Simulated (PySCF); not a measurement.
# Inner-shell spinors of the heavy atoms in SMILES C[Te@TB19](C)(C)C, C$_{4}$H$_{12}$Te

Cartesian coordinates in Å; atom numbers follow the order of the lines, from 1:
```xyz
17

C    -0.8485   -1.0935   -1.2229
Te    0.3009    0.5606   -0.4578
C    -1.7359    1.4071    0.1452
C     2.0520   -0.9033   -0.5853
C     0.6243    0.4019    1.6674
H    -1.7936   -0.7120   -1.6289
H    -0.2564   -1.6103   -1.9887
H    -1.0502   -1.7774   -0.3868
H    -2.3227    1.6107   -0.7649
H    -2.3036    0.7196    0.7934
H    -1.5787    2.3575    0.6804
H     2.2378   -1.1492   -1.6433
H     1.8614   -1.8352   -0.0280
H     2.9537   -0.4198   -0.1762
H     0.1225    1.2390    2.1682
H     0.1890   -0.5499    2.0020
H     1.7046    0.4016    1.8595
```

Level of theory for the core levels: PBE0/pcJ-1 (dyall-v2z on Te), gas phase, finite nuclei, structure from PBE0-D3(BJ)/def2-SVP (PySCF 2.14 with density-fitted X2C routines).

Spinor energies are not binding energies: they lack relaxation and carry the functional's self-interaction error, while the splittings of deep shells compare well with spectra.

Question: List the spinor energies −ε of Te2 between 25 eV and 9 keV with their spin–orbit splittings (2c X2C, spin–orbit coupling included (SNSO)).

Answer: 
| shell | −ε (eV) | splitting (eV) |
| --- | --- | --- |
| 2s | 4880.6 |  |
| 2p1/2 | 4569.3 | 273.99 |
| 2p3/2 | 4295.4 |  |
| 3s | 982.1 |  |
| 3p1/2 | 853.9 | 51.61 |
| 3p3/2 | 802.3 |  |
| 3d3/2 | 577.0 | 10.64 |
| 3d5/2 | 566.4 |  |
| 4s | 171.77 |  |
| 4p1/2 | 127.17 | 9.84 |
| 4p3/2 | 117.33 |  |
| 4d3/2 | 45.75 | 1.50 |
| 4d5/2 | 44.25 |  |

Question: What binding energies does ΔSCF with one localised hole give?

Answer: 
```
atom   line  binding energy (eV)  −ε less binding energy (eV)  partner line (eV)
 Te2  3d5/2               577.80                       -11.45       3d3/2 588.44
 Te2  4d5/2                47.74                        -3.49        4d3/2 49.24
```

−ε falls short of the binding energy where the functional's self-interaction lifts the orbital by more than relaxation lowers the ion. The partner line adds the orbital splitting. Absolute values are off by a few eV, shifts between compounds are better.

The PySCF run behind this (17 atoms in its input) took 2.4 min of wall time on one thread of AMD EPYC 9R45, with a peak memory of 1.9 GiB. The host was shared, so the time is rough.
